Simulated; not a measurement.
The numbers below are computed, except where a source is named.
The thallium ion Tl3+, configuration [Xe] 4f14 5d10. Code: a radial shooting solver on a logarithmic mesh with Libxc functionals. Model: scalar-relativistic Kohn-Sham, exchange-only LDA, spin-polarised, spherical densities, finite nucleus; Fermi nuclear charge, rms radius 5.4759 fm.

Radial electron density D(r) = 4 pi r^2 rho(r):

```
   r/bohr * D(r) (the largest magnitude, 153, reaches the edge; | marks zero)
  0.00151 |       *
 0.001744 |        *
  0.00203 |          *
 0.002345 |            *
  0.00273 |               *
 0.003153 |                  *
  0.00367 |                     *
 0.004239 |                        *
 0.004934 |                            *
 0.005699 |                               *
 0.006634 |                                  *
 0.007662 |                                     *
  0.00892 |                                       *
   0.0103 |                                        *
  0.01199 |                                       *
  0.01385 |                                      *
  0.01599 |                                     *
  0.01862 |                                   *
   0.0215 |                                   *
  0.02503 |                                    *
  0.02891 |                                       *
  0.03366 |                                            *
  0.03887 |                                                 *
  0.04525 |                                                     *
  0.05226 |                                                      *
  0.06084 |                                                   *
  0.07026 |                                               *
   0.0818 |                                           *
  0.09447 |                                          *
     0.11 |                                             *
    0.127 |                                                 *
   0.1479 |                                                  *
   0.1708 |                                             *
   0.1988 |                                    *
   0.2296 |                             *
   0.2673 |                            *
   0.3087 |                               *
   0.3565 |                                 *
    0.415 |                               *
   0.4793 |                        *
   0.5579 |                *
   0.6444 |           *
   0.7501 |         *
   0.8663 |        *
    1.009 |       *
    1.165 |     *
    1.356 |   *
    1.566 |  *
    1.823 | *
    2.105 |*
    2.451 *
    2.831 *
    3.295 *
    3.806 *
     4.43 *
    5.117 *
```

D(r) has 4 maxima, at r = 0.0108, 0.0506, 0.140, 0.359 bohr, and minima at 0.0210, 0.0900, 0.255 bohr, inside which lie 1.88, 11.01, 29.97 electrons.

The calculation behind this took 0.25 s (wall time) on one thread of Arm Neoverse V2. The host was shared, so the time is rough.
